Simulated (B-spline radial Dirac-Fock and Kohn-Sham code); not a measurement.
Binding energies of Bk in different valence configurations

Level of theory: Dirac-Fock (average of configuration) total-energy differences with a finite nucleus, the Breit interaction including its frequency dependence, and self-energy and vacuum-polarisation corrections; a B-spline atomic structure program. Correlation energy is missing from these numbers.

Reference: the tabulated ground configuration [Rn] 5f9 7s2, with 2p1/2 24374.5 eV, 2p3/2 19438.4 eV, 3s 6557.8 eV, 3p1/2 6151.4 eV, 4d5/2 906.8 eV, 6p1/2 37.45 eV, Kα1 112115.0 eV, Kβ1 126564.5 eV, Lα1 15305.0 eV, Lβ2 18531.6 eV.

Question: One of these configurations gives the following shifts from the reference, in eV: average energy +2.44, 2p1/2 +8.80, 2p3/2 +8.89, 3s +9.27, 3p1/2 +9.24, 4d5/2 +9.18, 6p1/2 +6.20, Kα1 -0.45, Kβ1 -0.82, Lα1 -0.33, Lβ2 -0.29. Which?
A. [Rn] 5f7 6d2 7s2
B. [Rn] 5f8 6d1 7s2
C. [Rn] 5f10 7s1
D. [Rn] 5f9 6d1 7s1
E. [Rn] 5f9 6d2
F. [Rn] 5f8 7s2 7p1
G. [Rn] 5f9 7s1 7p1
H. [Rn] 5f11

Answer: F. The others give [Rn] 5f7 6d2 7s2: 2p1/2 +11.62; [Rn] 5f9 6d1 7s1: 2p1/2 -1.12; [Rn] 5f8 6d1 7s2: 2p1/2 +5.72; [Rn] 5f11: 2p1/2 -11.18; [Rn] 5f10 7s1: 2p1/2 -6.50; [Rn] 5f9 6d2: 2p1/2 -1.84; [Rn] 5f9 7s1 7p1: 2p1/2 +1.53.

Values without a named source are computed, but for edge energies of neutral atoms, which are taken from tables.
